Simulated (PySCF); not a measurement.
ThO₂: calculation against measurement

Isolated ThO₂, optimised in PySCF with density fitting and no spin–orbit coupling; def2 sets carry scalar-relativistic core potentials from Rb on. All levels below give a singlet of C2v symmetry: BP86/RSC97/def2-TZVP Th–O 1.906 Å (×2), O–Th–O 117.6°; PBE0/RSC97/def2-SVP Th–O 1.889 Å (×2), O–Th–O 118.4°.

Formally Th is in oxidation state +4, with 0 electrons left for the f, d and s shells; the Mulliken f population is 1.00.

Measured fundamentals (Jacox, Vibrational and Electronic Energy Levels of Polyatomic Transient Molecules, as compiled in the NIST Chemistry WebBook) beside computed harmonic wavenumbers, in cm⁻¹:

```
mode as compiled  computed symmetry  measured       medium  BP86/RSC97/def2-TZVP  PBE0/RSC97/def2-SVP
 a1 sym. stretch                 a1     808.4  neon matrix                   805                  845
b2 asym. stretch                 b2     756.7  neon matrix                   754                  796
```

Q: How close does each level come?

A: Mean absolute differences: BP86/RSC97/def2-TZVP 0.4 %, PBE0/RSC97/def2-SVP 4.8 %. The mean ratio of measured to computed values at BP86/RSC97/def2-TZVP is 1.004. Harmonic values should lie a little above fundamentals; matrices shift bands further, usually down by up to a few per cent.

 With an element this heavy the missing spin–orbit coupling can shift these numbers.

Run times: of two timed runs behind this (inputs of 3 atoms), the shorter took 23 s of wall time and the longer 42 s, on 4 threads (processor not recorded).
